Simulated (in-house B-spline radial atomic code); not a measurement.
Radial electron density of Po-, [Xe] 4f14 5d10 6s2 6p5. All numbers are computed (scalar-relativistic (X2C) Hartree-Fock, spin-polarised, averaged over the determinants with the given up and down occupations; Fermi nucleus of rms radius 5.5628 fm) with an all-electron radial atomic-structure program (B-spline basis), not measured.

One-electron X2C: radii and densities carry no picture-change correction, so inner-shell <1/r> comes out high (for 1s by about 2 % at Z = 33, 5 % at 54, 10 % at 75, 30 % at 118) and <r> low.

Columns: r (bohr), 4πr²n(r) (electrons per bohr), bar.

```
0.000238     3.76 #
0.000299    5.097 #
0.000376    6.876 ##
0.000473    9.231 ###
0.000595    12.32 ###
0.000748    16.35 ####
0.000941    21.56 ######
 0.00118     28.1 ########
 0.00149    36.54 ##########
 0.00187    46.61 #############
 0.00235    58.61 ################
 0.00296    72.42 ####################
 0.00372    87.09 ########################
 0.00467    101.5 ############################
 0.00588      114 ###############################
 0.00739    122.1 #################################
 0.00929    124.1 ##################################
  0.0117    119.4 #################################
  0.0147    110.7 ##############################
  0.0185      104 #############################
  0.0232      107 #############################
  0.0292    123.6 ##################################
  0.0367    146.9 ########################################
  0.0461    160.4 ############################################
   0.058    151.6 ##########################################
   0.073    130.7 ####################################
  0.0917    126.3 ###################################
   0.115    144.1 ########################################
   0.145    148.4 #########################################
   0.182    116.2 ################################
   0.229    87.11 ########################
   0.288    95.33 ##########################
   0.362    101.9 ############################
   0.456    73.87 ####################
   0.573    41.74 ###########
    0.72    29.86 ########
   0.906    25.39 #######
    1.14    17.25 #####
    1.43    9.556 ###
     1.8    5.467 #
    2.26    3.668 #
    2.85    2.387 #
    3.58    1.326 
     4.5   0.6001 
    5.66   0.2183 
    7.11  0.06302 
    8.94  0.01372 
    11.2  0.00222
```

On this grid the curve has 4 maxima, near 0.00929, 0.0461, 0.145, 0.362 bohr.

The 6p up radial function P(r) = rR(r), positive near the nucleus:

| r (bohr) | P |
| --- | --- |
| 0.000748 | 0.0008604 |
| 0.00118 | 0.001642 |
| 0.00187 | 0.00321 |
| 0.00296 | 0.006324 |
| 0.00467 | 0.01236 |
| 0.00739 | 0.02369 |
| 0.0117 | 0.04301 |
| 0.0185 | 0.06994 |
| 0.0292 | 0.09185 |
| 0.0461 | 0.07304 |
| 0.073 | -0.02349 |
| 0.115 | -0.1246 |
| 0.182 | -0.02638 |
| 0.288 | 0.178 |
| 0.456 | -0.004639 |
| 0.72 | -0.2918 |
| 1.14 | 0.02836 |
| 1.8 | 0.5429 |
| 2.85 | 0.5996 |
| 4.5 | 0.3271 |
| 7.11 | 0.09898 |
| 11.2 | 0.0147 |

Cost: the run behind this needed 0.66 s of wall time on one thread (processor not recorded).
